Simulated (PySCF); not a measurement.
# MAt for M along the halogens

PBE0 with triple-zeta basis sets in PySCF, for the lowest determinant that a PBE0 search found; no spin–orbit coupling. De refers to high-spin ground-configuration atoms. A positive dipole means M(−)At(+).

```tsv
M	basis	state (unpaired electrons)	Re (Å)	ωe (cm⁻¹)	De (eV)	μ (D)
F	def2-TZVPP	singlet (closed shell)	1.999	592	2.80	2.56
Cl	def2-TZVPP	singlet (closed shell)	2.407	368	2.34	1.82
Br	x2c-TZVPPall	singlet (closed shell)	2.552	249	2.14	1.31
I	def2-TZVPP	singlet (closed shell)	2.746	195	1.94	0.67
At	def2-TZVPP	singlet (closed shell)	2.834	163	1.85	n/a
```

The shortest bond is that of AtF (1.999 Å), the longest that of At2 (2.834 Å).

The rows differ in basis set, which adds steps of its own.

Relativity is treated differently too: F scalar-relativistic core potentials; Cl scalar-relativistic core potentials; Br spin-free X2C; I scalar-relativistic core potentials; At scalar-relativistic core potentials.

Down a group bonds as a rule get longer and wavenumbers fall, partly through the reduced mass; this series shows no clear exception.

These are scalar-relativistic numbers at best; spin–orbit coupling would shift them, the dissociation energy most.
